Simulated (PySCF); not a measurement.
**Two-dimensional NMR puzzle**

Compound of formula C4H4F2O3. Correlations simulated from computed shifts and couplings:

HSQC (one-bond C–H):
```tsv
δH	δC	1J(C,H) (Hz)
6.37	119.5	195
4.91	64.0	162
4.62	77.0	163
4.56	64.0	160
```

COSY cross peaks (|J| ≥ 2 Hz):
```tsv
δH	δH	abs. J (Hz)	bonds
4.91	4.62	5.4	3
4.91	4.56	9.8	2
4.62	4.56	10.5	3
```

HMBC (two and three bonds, |J| ≥ 2.5 Hz):
```tsv
δH	δC [abs. J in Hz]
6.37	77.0 [4.0], 64.0 [3.4]
4.91	158.0 [4.1], 119.5 [6.2]
4.62	158.0 [3.9], 119.5 [3.2]
4.56	158.0 [2.7], 119.5 [4.6]
```

Carbons without hydrogens: δ 158.0.

All values are calculated (PySCF 2.14.0 with density-fitted response routines): NMR shieldings at PBE0/pcSseg-1/GIAO, GFN2-xTB structure, couplings computed with B3LYP/pcJ-1 (spin–dipole term only in couplings to heteroatoms). A single conformation, non-relativistic, no solvent model.

References, each an isolated molecule treated in the same way: 1H (31.72 ppm) and 13C (186.93 ppm) vs TMS.

Exchangeable hydrogens are left out of these lists, and C,H couplings along chains are those of one rotamer, so weak HMBC peaks may be missing or extra.

Work out the connectivity.

Results:

`O=C1OC[C@H](C(F)F)O1`.

Mapped SMILES: `[O:1]=[C:2]1[O:3][CH2:4][C@H:5]([CH:6]([F:7])[F:8])[O:9]1`. Each H is labelled by its parent atom. Ha(C4) is cis to C6 on the ring; Hb(C4) is trans to C6 on the ring.

δC 158.0 is C2, a carbonate carbon. δC 119.5 is C6, an sp3 CH bonded to 2 F (δH 6.37). δC 77.0 is C5, an sp3 CH bonded to O (δH 4.62). δC 64.0 is C4, an sp3 CH2 bonded to O (δH 4.56, 4.91). HMBC from δH 4.91 reaches the proton-free carbon C2. HMBC from δH 4.62 reaches the proton-free carbon C2. HMBC from δH 4.56 reaches the proton-free carbon C2. COSY links 4.91–4.62, 4.91–4.56, 4.62–4.56.

The data come from this structure; uniqueness wasn't tested.

Common functionals overestimate the size of one-bond C–F couplings by tens of Hz; these are unscaled. Unscaled 3J(H,H) at this level run about 10 % above measured values. Shifts are as computed. Against solution values, carbons near 30 ppm lie about +3 ppm off and those near 130 ppm about +5 ppm. Of 1211 compounds with measured shifts, 218 miss one by over three times the rms of a fit or turn the order of signals round; such compounds aren't used in these exercises. Only one conformer was computed, so three-bond couplings in flexible chains and rings are approximate.

Wall times with 13 atoms in the input: PBE0/pcSseg-1 NMR shielding, 28 s; B3LYP/pcJ-1 indirect spin-spin coupling, 53 s. They ran on one thread of Intel Xeon Platinum 8488C. This isn't a like-for-like benchmark. The hosts were shared with other jobs.
